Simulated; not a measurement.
Species: Fm68+. Configuration: [Ar] 3d10 4s2 4p2. All-electron calculation, scalar-relativistic Kohn-Sham, PBE, spin-polarised, spherical densities, point nucleus; open shells are filled with parallel spins first (spin-orbit coupling, left out, can overturn this in heavy ions). Program: a radial shooting solver on a logarithmic mesh with Libxc functionals.

Unscreened Slater integrals over Kohn-Sham orbitals (eV). They are taken over the spin-up orbitals.

integral    value
F0(4p,4p)  91.337
F2(4p,4p)  47.051
F0(4p,4s)  93.699
G1(4p,4s)  61.977
F0(4p,3d)  115.12
F2(4p,3d)  34.474
G1(4p,3d)  11.124
G3(4p,3d)  11.395
F0(4p,3p)  113.27
F2(4p,3p)  36.584
G0(4p,3p)  10.140
G2(4p,3p)  12.099
F0(4s,4s)  96.406
F0(4s,3d)  119.70
G2(4s,3d)  12.306
F0(4s,3p)  117.67
G1(4s,3p)  12.601
F0(3d,3d)  203.29
F2(3d,3d)  104.44
F4(3d,3d)  67.407
F0(3d,3p)  190.73
F2(3d,3p)  91.672
G1(3d,3p)  99.694
G3(3d,3p)  66.184
F0(3p,3p)  183.73
F2(3p,3p)  91.310

Derived for the open shells (J is the average intra-shell exchange parameter used in DFT+U). 4p: J = F2/5 = 9.410 eV.

The calculation behind this took 0.2 s on one thread (processor not recorded).
